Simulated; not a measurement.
Isolated molecules relaxed with PBE0-D4/def2-TZVP; ΔE leaves out vibrations. CCSD(T)/CBS adds triple-zeta CCSD(T) − MP2 to the extrapolated MP2 energy (def2 sets, frozen cores). This one scheme is used for every species. DFT in def2-TZVPP. B3LYP here is the variant with VWN-RPA as its local correlation; programs differ in this. Elements past krypton have def2 core potentials. For Te outer-core shells are correlated without core-valence functions, which leaves a few kJ/mol of doubt a bond. Each species was taken in one conformer, which may not be the lowest.

Reaction (ligand exchange at the Si–O bond): `OB(O)O[SiH3]` + `O=C[TeH]` → `O=C[Te][SiH3]` + `OB(O)O`

```
             level  ΔE (kcal/mol)  difference from CCSD(T)/CBS
            PBE-D4            2.8                         -3.7
         r2SCAN-D4            6.2                         -0.3
           PBE0-D4            4.0                         -2.5
          B3LYP-D4            7.8                          1.3
           ωB97X-V            7.8                          1.3
           ωB97M-V            7.7                          1.2
            B2PLYP            8.1                          1.6
               PBE            3.1                         -3.4
            r2SCAN            6.2                         -0.3
              PBE0            4.2                         -2.3
             B3LYP            8.3                          1.8
     HF/def2-TZVPP           13.0                          6.5
    MP2/def2-TZVPP            6.5                          0.0
SCS-MP2/def2-TZVPP            8.7                          2.2
   CCSD/def2-TZVPP            9.0                          2.5
CCSD(T)/def2-TZVPP            7.9                          1.4
     HF/def2-QZVPP           13.4                          6.9
    MP2/def2-QZVPP            5.9                         -0.6
SCS-MP2/def2-QZVPP            8.1                          1.6
      HF/CBS(def2)           13.5                          7.0
     MP2/CBS(def2)            5.2                         -1.3
    CCSD/CBS(def2)            7.6                          1.1
       CCSD(T)/CBS            6.5                            0
```

Largest T1 diagnostic among the species: 0.016.

In def2-TZVPP, CCSD(T) changes the Hartree–Fock value by −5.1 kcal/mol (the triples alone add −1.1 kcal/mol) and MP2 changes it by −6.5 kcal/mol. From PBE to PBE0 (25 % exact exchange), in def2-TZVPP and without D4, ΔE moves by +1.1 kcal/mol.

CCSD(T)/CBS has its own doubt, a few kJ/mol and more with outer-core shells, so smaller differences from it don't rank the levels.

Wall times of runs on species here (5 to 10 atoms): PBE-D4/def2-TZVPP single point (4 runs), 1.2 to 2.2 s each on 2 to 4 threads; B3LYP-D4/def2-TZVPP single point (4 runs), 1.7 to 4.2 s each on 2 to 4 threads; wB97X-V/def2-TZVPP single point (4 runs), 3.3 to 7 s each on 2 to 4 threads; CCSD(T)/def2-QZVPP single point, 11 s on one NVIDIA H100 GPU, with 2 threads; MP2/def2-QZVPP single point (3 runs), 7 to 18 s each on 2 to 4 threads; PBE0-D4/def2-TZVP vibrational analysis (2 runs), 34 s to 1.9 min each on 2 to 4 threads. They ran on various AMD EPYC and Arm Neoverse processors. The hosts and some GPUs were shared with other jobs. The program was a development build.
